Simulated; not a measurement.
The flerovium ion Fl40+, configuration [Xe] 4f14 5d(3/2: 4, 5/2: 2) (not the ground configuration). Method: Dirac Kohn-Sham, BLYP, spin-unpolarised, spherical densities, finite nucleus; Fermi nuclear charge, rms radius 6.1 fm (estimated from 0.836 A^(1/3) + 0.57 fm); computed with a radial shooting solver on a logarithmic mesh with Libxc functionals.

Normalised radial functions P(r) = r R(r) (large component), r in bohr:

```
   r/bohr * 4f7/2 (the largest magnitude, 2.08, reaches the edge; | marks zero)
 0.001624 *
 0.002403 *
 0.003528 *
 0.005221 *
 0.007726 *
  0.01143 *
  0.01692 *
  0.02484 |*
  0.03677 |  *
  0.05441 |       *
  0.08053 |                  *
   0.1192 |                                     *
    0.175 |                                                      *
    0.259 |                                                   *
   0.3832 |                           *
   0.5672 |      *
   0.8394 |*
    1.232 *
```

4f7/2: eigenvalue -2360.6 eV, 0 radial nodes, <r> = 0.243 bohr, 90 % of the charge inside 0.367 bohr.

The run behind this needed 0.19 s (wall time) on one thread (processor not recorded).
